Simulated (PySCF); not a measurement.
Isomers C₇H₁₀N₂:

A. SMILES C=C(CCC)/N=C/C#N
B. SMILES CCc1cc(C)cnn1
C. SMILES Cc1ccccc1NN
D. SMILES n1c(CC)c(C)ccn1

Spectrum 1. ¹H NMR (500 MHz, computed): δ 7.42 (m, 1H), 7.32 (d, 1H), 6.83 (m, 1H), 6.47 (d, 1H), 4.76 (br s, 1H), 3.06 (br s, 2H), 2.13 (s, 3H). ¹³C{¹H} NMR (computed): δ 150.9 (C), 136.1 (CH), 133.4 (CH), 120.9 (CH), 120.0 (C), 107.8 (CH), 19.2 (CH3).

Spectrum 2. ¹H NMR (500 MHz, computed): δ 9.35 (d, 1H), 7.17 (d, 1H), 2.87 (q, 2H), 2.33 (s, 3H), 1.84 (t, 3H). ¹³C{¹H} NMR (computed): δ 164.8 (C), 154.4 (CH), 139.9 (C), 130.4 (CH), 30.7 (CH2), 21.2 (CH3), 12.5 (CH3).

Spectrum 3. ¹H NMR (500 MHz, computed): δ 9.34 (s, 1H), 7.17 (s, 1H), 3.11 (q, 2H), 2.41 (s, 3H), 1.32 (t, 3H). ¹³C{¹H} NMR (computed): δ 169.5 (C), 155.0 (CH), 141.2 (C), 129.5 (CH), 35.4 (CH2), 21.1 (CH3), 20.1 (CH3).

Spectrum 4. ¹H NMR (500 MHz, computed): δ 7.33 (s, 1H), 4.53 (m, 1H), 4.45 (m, 1H), 2.12 (m, 2H), 2.00 (m, 2H), 1.13 (t, 3H). ¹³C{¹H} NMR (computed): δ 168.6 (C), 130.4 (CH), 121.1 (C), 100.2 (CH2), 44.5 (CH2), 30.0 (CH2), 17.2 (CH3).

PySCF calculation with structure optimised with GFN2-xTB and GIAO PBE0/pcSseg-1 shieldings; no relativistic terms, single conformer, gas phase, equivalent nuclei averaged.

Chemical shifts δ = σref − σ; ¹H (31.72 ppm), ¹³C (186.93 ppm) vs TMS, all at this level. Where no couplings were computed, multiplicities follow the n + 1 count of equivalent neighbours, and m marks all less simple cases (inequivalent or close neighbours, rings, F or P nearby). Shifts are as computed. Against solution values, carbons near 30 ppm lie about +3 ppm off and those near 130 ppm about +5 ppm. Of 1211 compounds with measured shifts, 218 miss one by over three times the rms of a fit or turn the order of signals round; such compounds aren't used in these exercises. OH and NH positions are gas-phase values without hydrogen bonding to other molecules.

Which spectrum belongs to which compound?

Results:

1–C, 2–D, 3–B, 4–A.

- Spectrum 1 (C): 7 ¹³C signals; δC 150.9 is an aromatic carbon bearing nitrogen; δC 136.1 is an aromatic CH.
- Spectrum 2 (D): 7 ¹³C signals; δC 154.4 is an aromatic CH next to a ring nitrogen; δC 130.4 is an aromatic CH.
- Spectrum 3 (B): 7 ¹³C signals; δC 155.0 is an aromatic CH next to a ring nitrogen; δC 129.5 is an aromatic CH.
- Spectrum 4 (A): 7 ¹³C signals; δC 121.1 is a nitrile carbon; δC 100.2 is a terminal =CH2 carbon.

Timing: 4 timed runs behind this (PBE0/pcSseg-1 NMR shielding; inputs of 19 atoms) took 30 to 92 s of wall time each, on one thread of AMD EPYC 9R14 or Arm Neoverse V1 (where recorded). Some hosts were shared, so the times are rough.
